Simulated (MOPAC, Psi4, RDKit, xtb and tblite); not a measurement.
Relaxed torsion scan: SMILES CC/C=C\OC (C5H10O). Scanned: dihedral C1–C2–C3–C4; all other coordinates were relaxed at GFN2-xTB. Points at φ and −φ are mirror images.

Atom numbering (GFN2-xTB optimised geometry, Å):
```
16

C     -2.5316     0.3447     0.2320
C     -1.3849     0.1949    -0.7666
C     -0.4507    -0.9026    -0.3633
C      0.8468    -0.7426    -0.1420
O      1.4786     0.4618    -0.2774
C      2.8561     0.4534    -0.0043
H     -3.0958    -0.5828     0.3069
H     -3.2085     1.1362    -0.0815
H     -2.1441     0.5912     1.2179
H     -1.8007    -0.0302    -1.7536
H     -0.8256     1.1278    -0.8355
H     -0.8777    -1.8852    -0.2336
H      1.4777    -1.5737     0.1555
H      3.2061     1.4735    -0.1542
H      3.0587     0.1505     1.0293
H      3.3955    -0.2167    -0.6835
```

Computed with: AM1, restricted, heats of formation // GFN2-xTB (MOPAC); GFN2-xTB (xtb and tblite); MMFF94 // GFN2-xTB (RDKit); PBE/def2-TZVP // GFN2-xTB (Psi4); PM6, restricted, heats of formation // GFN2-xTB (MOPAC); PBE-D3(BJ)/def2-TZVP // GFN2-xTB (Psi4).

Energies in kcal/mol, each method relative to its own lowest point.

```json
[
 {"φ / °": "-165", "AM1": "0.0", "GFN2-xTB": "0.6", "MMFF94": "1.6", "PBE/def2-TZVP": "0.6", "PM6": "0.0", "PBE-D3(BJ)/def2-TZVP": "0.6"},
 {"φ / °": "-150", "AM1": "0.0", "GFN2-xTB": "0.3", "MMFF94": "1.0", "PBE/def2-TZVP": "0.3", "PM6": "0.1", "PBE-D3(BJ)/def2-TZVP": "0.3"},
 {"φ / °": "-135", "AM1": "0.1", "GFN2-xTB": "0.1", "MMFF94": "0.3", "PBE/def2-TZVP": "0.0", "PM6": "0.2", "PBE-D3(BJ)/def2-TZVP": "0.1"},
 {"φ / °": "-120", "AM1": "0.3", "GFN2-xTB": "0.0", "MMFF94": "0.0", "PBE/def2-TZVP": "0.0", "PM6": "0.3", "PBE-D3(BJ)/def2-TZVP": "0.0"},
 {"φ / °": "-105", "AM1": "0.6", "GFN2-xTB": "0.1", "MMFF94": "0.2", "PBE/def2-TZVP": "0.1", "PM6": "0.5", "PBE-D3(BJ)/def2-TZVP": "0.1"},
 {"φ / °": "-90", "AM1": "0.9", "GFN2-xTB": "0.3", "MMFF94": "0.8", "PBE/def2-TZVP": "0.4", "PM6": "0.7", "PBE-D3(BJ)/def2-TZVP": "0.3"},
 {"φ / °": "-75", "AM1": "1.2", "GFN2-xTB": "0.7", "MMFF94": "1.6", "PBE/def2-TZVP": "0.8", "PM6": "0.9", "PBE-D3(BJ)/def2-TZVP": "0.6"},
 {"φ / °": "-60", "AM1": "1.6", "GFN2-xTB": "1.1", "MMFF94": "2.5", "PBE/def2-TZVP": "1.4", "PM6": "1.1", "PBE-D3(BJ)/def2-TZVP": "1.2"},
 {"φ / °": "-45", "AM1": "2.0", "GFN2-xTB": "1.6", "MMFF94": "3.0", "PBE/def2-TZVP": "2.1", "PM6": "1.6", "PBE-D3(BJ)/def2-TZVP": "1.8"},
 {"φ / °": "-30", "AM1": "2.4", "GFN2-xTB": "1.9", "MMFF94": "2.5", "PBE/def2-TZVP": "2.4", "PM6": "2.1", "PBE-D3(BJ)/def2-TZVP": "2.2"},
 {"φ / °": "-15", "AM1": "2.5", "GFN2-xTB": "2.0", "MMFF94": "1.8", "PBE/def2-TZVP": "2.6", "PM6": "2.4", "PBE-D3(BJ)/def2-TZVP": "2.3"},
 {"φ / °": "0", "AM1": "2.5", "GFN2-xTB": "2.0", "MMFF94": "1.5", "PBE/def2-TZVP": "2.7", "PM6": "2.4", "PBE-D3(BJ)/def2-TZVP": "2.4"},
 {"φ / °": "15", "AM1": "2.5", "GFN2-xTB": "2.0", "MMFF94": "1.8", "PBE/def2-TZVP": "2.6", "PM6": "2.4", "PBE-D3(BJ)/def2-TZVP": "2.3"},
 {"φ / °": "30", "AM1": "2.4", "GFN2-xTB": "1.9", "MMFF94": "2.5", "PBE/def2-TZVP": "2.4", "PM6": "2.1", "PBE-D3(BJ)/def2-TZVP": "2.2"},
 {"φ / °": "45", "AM1": "2.0", "GFN2-xTB": "1.6", "MMFF94": "3.0", "PBE/def2-TZVP": "2.1", "PM6": "1.6", "PBE-D3(BJ)/def2-TZVP": "1.8"},
 {"φ / °": "60", "AM1": "1.6", "GFN2-xTB": "1.1", "MMFF94": "2.5", "PBE/def2-TZVP": "1.4", "PM6": "1.1", "PBE-D3(BJ)/def2-TZVP": "1.2"},
 {"φ / °": "75", "AM1": "1.2", "GFN2-xTB": "0.7", "MMFF94": "1.6", "PBE/def2-TZVP": "0.8", "PM6": "0.9", "PBE-D3(BJ)/def2-TZVP": "0.6"},
 {"φ / °": "90", "AM1": "0.9", "GFN2-xTB": "0.3", "MMFF94": "0.8", "PBE/def2-TZVP": "0.4", "PM6": "0.7", "PBE-D3(BJ)/def2-TZVP": "0.3"},
 {"φ / °": "105", "AM1": "0.6", "GFN2-xTB": "0.1", "MMFF94": "0.2", "PBE/def2-TZVP": "0.1", "PM6": "0.5", "PBE-D3(BJ)/def2-TZVP": "0.1"},
 {"φ / °": "120", "AM1": "0.3", "GFN2-xTB": "0.0", "MMFF94": "0.0", "PBE/def2-TZVP": "0.0", "PM6": "0.3", "PBE-D3(BJ)/def2-TZVP": "0.0"},
 {"φ / °": "135", "AM1": "0.1", "GFN2-xTB": "0.1", "MMFF94": "0.3", "PBE/def2-TZVP": "0.0", "PM6": "0.2", "PBE-D3(BJ)/def2-TZVP": "0.1"},
 {"φ / °": "150", "AM1": "0.0", "GFN2-xTB": "0.3", "MMFF94": "1.0", "PBE/def2-TZVP": "0.3", "PM6": "0.1", "PBE-D3(BJ)/def2-TZVP": "0.3"},
 {"φ / °": "165", "AM1": "0.0", "GFN2-xTB": "0.6", "MMFF94": "1.6", "PBE/def2-TZVP": "0.6", "PM6": "0.0", "PBE-D3(BJ)/def2-TZVP": "0.6"},
 {"φ / °": "180", "AM1": "0.1", "GFN2-xTB": "0.7", "MMFF94": "1.9", "PBE/def2-TZVP": "0.7", "PM6": "0.0", "PBE-D3(BJ)/def2-TZVP": "0.7"}
]
```

Root-mean-square difference from the PBE-D3(BJ)/def2-TZVP profile, itself a level with limits, after the best constant shift (kcal/mol): AM1 0.4, GFN2-xTB 0.2, MMFF94 0.6, PBE/def2-TZVP 0.1, PM6 0.3.
